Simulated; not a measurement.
The numbers below are computed, except where a source is named.
All-electron atom: the rubidium ion Rb+ in [Ar] 3d9.5 4s2 4p6 4f0.5 (fractional occupations, a model configuration).

Code: a radial shooting solver on a logarithmic mesh with Libxc functionals. Model: Dirac Kohn-Sham, LDA (Slater exchange, Perdew-Wang correlation), spin-unpolarised, spherical densities, point nucleus; open shells fill j = l - 1/2 first.

Energy parts (eV):
| part | energy |
|---|---|
| total | -80971.523 |
| kinetic | 83256.470 |
| electron-nucleus | -195016.121 |
| Hartree | 33413.812 |
| exchange-correlation | -2625.684 |

Orbitals (lengths in bohr, moments of r in powers of bohr; r(max) is where P^2 peaks):
\begin{tabular}{lrrrrrrr}
orbital & occ. & eigenvalue (eV) & <1/r> & r(max) & <r> & <r^4> & small-component weight \\ \hline
1s1/2 & 2 & -15024.72 & 37.83 & 0.02632 & 0.04034 & 0.00001240 & 1.80e-02 \\
2s1/2 & 2 & -2025.701 & 8.490 & 0.1499 & 0.1778 & 0.002409 & 3.60e-03 \\
2p1/2 & 2 & -1840.771 & 8.468 & 0.1173 & 0.1524 & 0.001636 & 3.60e-03 \\
2p3/2 & 4 & -1780.112 & 8.156 & 0.1207 & 0.1565 & 0.001785 & 3.51e-03 \\
3s1/2 & 2 & -315.4843 & 2.832 & 0.4507 & 0.5094 & 0.1398 & 9.04e-04 \\
3p1/2 & 2 & -249.2182 & 2.725 & 0.4396 & 0.5095 & 0.1537 & 8.54e-04 \\
3p3/2 & 4 & -239.9699 & 2.650 & 0.4484 & 0.5198 & 0.1662 & 8.29e-04 \\
3d3/2 & 4 & -123.6906 & 2.426 & 0.3882 & 0.5164 & 0.2183 & 7.15e-04 \\
3d5/2 & 5.5 & -122.1016 & 2.407 & 0.3908 & 0.5201 & 0.2242 & 7.08e-04 \\
4s1/2 & 2 & -44.0445 & 0.9547 & 1.234 & 1.413 & 8.033 & 1.69e-04 \\
4p1/2 & 2 & -28.0072 & 0.8257 & 1.364 & 1.615 & 14.86 & 1.31e-04 \\
4p3/2 & 4 & -26.9978 & 0.8059 & 1.392 & 1.649 & 16.14 & 1.26e-04 \\
4f5/2 & 0.5 & -2.0214 & 0.1051 & 9.805 & 10.65 & 22090 & 2.37e-06 \\
4f7/2 & 0 & -2.0213 & 0.1051 & 9.806 & 10.65 & 22090 & 2.37e-06 \\
\end{tabular}

The highest occupied level is 4f5/2 at -2.021 eV. The density falls to 0.001 e/bohr^3 at r = 3.50 bohr.

Timing: the run behind this took 0.17 s of wall time on one thread (processor not recorded).
